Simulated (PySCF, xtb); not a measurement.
One start, two levels: Mg2F4, start arrangement: trans-bent.

```xyz
6

Mg    -0.4357    -0.9236    -0.9722
Mg     0.4357     0.9236     0.9722
F     -2.0213    -1.9195    -0.3205
F      0.8365    -2.4380    -1.1088
F     -0.8365     2.4380     1.1088
F      2.0213     1.9195     0.3205
```
Charge 0, spin multiplicity 1.

With GFN2-xTB in xtb the first stationary point (saddle of order 2, 138i, 94i cm⁻¹; C2h, probably held by the symmetry of the start) lies 1.57 eV below the start; after following the imaginary mode down by a further 0.97 eV, the atoms rearrange to a network that is three-dimensional, 6 bonds (2 F with 1 neighbour, 2 F with 2 neighbours, 2 Mg with 3 neighbours); point group C2h.

### Question
What does PBE0-D3(BJ)/def2-SVP, restricted, density fitting as run in PySCF give from the same start?

### Answer
A different structure: the first stationary point (no bound minimum reached, the pieces drift apart) lies 4.83 eV below the start; it ends as separated F2Mg + F2Mg (closest contact F4···F6 11.9 Å), SMILES [F][Mg][F].[F][Mg][F]; point group D2h.
Bonds (Å): Mg1–F3 1.753, Mg1–F4 1.753, Mg2–F5 1.754, Mg2–F6 1.754; angles (°): F3–Mg1–F4 179.8, F5–Mg2–F6 179.9; closest contact between the pieces: F4···F6 11.93. PBE0-D3(BJ): Another start of this set ends 2.98 eV lower at this level (planar, 6 bonds (2 F with 1 neighbour, 2 F with 2 neighbours, 2 Mg with 3 neighbours); D2h).
PBE0-D3(BJ): Distances between the pieces and their soft modes are only loosely converged. Bonds are judged by distance (1.2 times the sum of covalent radii, 1.32 for bridging hydrogen, 1.5 where pieces are held stiffly; atoms across a flat four-ring of two O, N, S or halogen bridges, and doubly bridged s-block atoms, are not joined).
